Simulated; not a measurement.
`C[Si](O)(Br)O[SiH3]` + `N=CBO` → `CC(=N)BO` + `O[SiH](Br)O[SiH3]`  (formal exchange of groups at a C–Si bond)

Isolated molecules relaxed with PBE0-D4/def2-TZVP; ΔE leaves out vibrations. CBS: MP2 limit from def2 TZ/QZ plus the TZ coupled-cluster correction, frozen cores. For Br outer-core shells are correlated without core-valence functions, which leaves a few kJ/mol of doubt a bond. Scalar relativity is left out up to krypton. Each species was taken in one conformer, which may not be the lowest.

```
              species  CCSD(T)/def2-TZVPP energy (Eh)
`C[Si](O)(Br)O[SiH3]`                     -3343.54664
              `N=CBO`                      -195.05491
           `CC(=N)BO`                      -234.29862
  `O[SiH](Br)O[SiH3]`                     -3304.28508
```

(1) Work out ΔE.

Largest T1 diagnostic among the species: 0.014.

## Answers

(1) ΔE = (-234.29862) + (-3304.28508) − (-3343.54664) − (-195.05491) = 0.01785 Eh = +46.9 kJ/mol. CCSD(T)/CBS gives +47.7 kJ/mol.

In def2-TZVPP, CCSD(T) changes the Hartree–Fock value by +9.7 kJ/mol (the triples alone add +1.0 kJ/mol) and MP2 changes it by +10.3 kJ/mol. The D4 term adds +4.2 kJ/mol with B3LYP and +2.4 kJ/mol with PBE0; it sums over pairs of atoms, weighted by their polarisabilities, and B3LYP, whose exchange is more repulsive, gets the larger term.

B3LYP here is the variant with VWN-RPA as its local correlation; programs differ in this.

Wall times of runs on species here (8 to 13 atoms): PBE0-D4/def2-TZVPP single point (4 runs), 2.1 to 14 s each on 2 to 4 threads, plus one NVIDIA H100 GPU for one of the runs; PBE0-D4/def2-TZVP vibrational analysis (2 runs), 78 s to 3 min each on 2 to 4 threads. They ran on AMD EPYC 7B13 or Arm Neoverse V1 (where recorded). Some hosts and some GPUs were shared, so the times are rough. The program was a development build.
